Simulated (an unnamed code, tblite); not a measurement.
Removing and adding an electron: CoCp(CO)2 (C₇H₅CoO₂). Total charge 0; singlet. Geometry: PBE-D4/def2-SVP. The unnamed code, gas phase; energy differences of separate SCF runs; the oxidised species was run as a doublet alone; the reduced species was run as a doublet alone.

Cartesian coordinates in Å:
```
Co 0.456 0.540 0.058
C -0.831 -0.683 1.110
C 0.163 -1.514 0.466
C 0.068 -1.273 -0.928
C -1.010 -0.320 -1.151
C -1.591 0.012 0.105
H -1.001 -0.622 2.193
H 0.876 -2.177 0.970
H 0.697 -1.716 -1.709
H -1.322 0.065 -2.129
H -2.429 0.696 0.280
C 1.106 1.414 1.396
O 1.538 2.002 2.304
C 1.342 1.473 -1.094
O 1.938 2.103 -1.872
```

The xTB rows come from tblite.

```json
{"level": "GFN1-xTB", "−HOMO (eV)": "11.41", "vertical IE (eV)": "14.22", "−LUMO (eV)": "8.44", "vertical EA (eV)": "5.58", "HOMO–LUMO gap (eV)": "2.97", "IE − EA (eV)": "8.64", "remarks": "–"}
{"level": "PBE-D4/def2-SVP", "−HOMO (eV)": "4.95", "vertical IE (eV)": "–", "−LUMO (eV)": "2.39", "vertical EA (eV)": "-0.25", "HOMO–LUMO gap (eV)": "2.56", "IE − EA (eV)": "–", "remarks": "HOMO above zero (-1 doublet)"}
{"level": "r2SCAN-D4/def2-TZVP", "−HOMO (eV)": "5.26", "vertical IE (eV)": "7.75", "−LUMO (eV)": "2.39", "vertical EA (eV)": "–", "HOMO–LUMO gap (eV)": "2.87", "IE − EA (eV)": "–", "remarks": "–"}
{"level": "PBE0-D4/def2-SVP", "−HOMO (eV)": "6.05", "vertical IE (eV)": "–", "−LUMO (eV)": "0.95", "vertical EA (eV)": "-0.15", "HOMO–LUMO gap (eV)": "5.11", "IE − EA (eV)": "–", "remarks": "HOMO above zero (-1 doublet), spin-contaminated (⟨S²⟩ 0.85) (-1 doublet)"}
```

Q: Estimate the rows for GFN2-xTB, PBE-D4/def2-TZVP, PBE0-D4/def2-TZVP.

A: 
```
            level  −HOMO (eV)  vertical IE (eV)  −LUMO (eV)  vertical EA (eV)  HOMO–LUMO gap (eV)  IE − EA (eV)
         GFN2-xTB       10.23             12.93        7.54              4.73                2.69          8.20
 PBE-D4/def2-TZVP        5.13              7.79        2.55                 –                2.58             –
PBE0-D4/def2-TZVP        6.17              7.65        1.08                 –                5.09             –
```

   A HOMO above zero means that the electron is unbound at that level or that self-interaction error raises the level; the energy of removing that electron tells which. Raw xTB energy differences between charge states are shifted by several eV; the methods need an empirical correction for them. Sets without diffuse functions give affinities that are too small. A negative affinity means that the extra electron isn't bound; its size then hangs on the basis.

Wall time of the runs with 15 atoms in the input: PBE-D4/def2-SVP single point in the unnamed code (2 runs), 3.2 to 6.5 s each on 4 threads; PBE0-D4/def2-SVP single point in the unnamed code (2 runs), 4.9 to 11 s each on 4 threads; PBE-D4/def2-TZVP single point in the unnamed code (2 runs), 6.5 to 15 s each on 4 threads; PBE0-D4/def2-TZVP single point in the unnamed code (2 runs), 21 to 55 s each on 4 threads; r2SCAN-D4/def2-TZVP single point in the unnamed code (2 runs), 13 to 73 s each on 4 threads. They ran on Arm Neoverse V2. Each time covers all that its run computed. The hosts were shared, so the times are rough. The unnamed code was a development build.
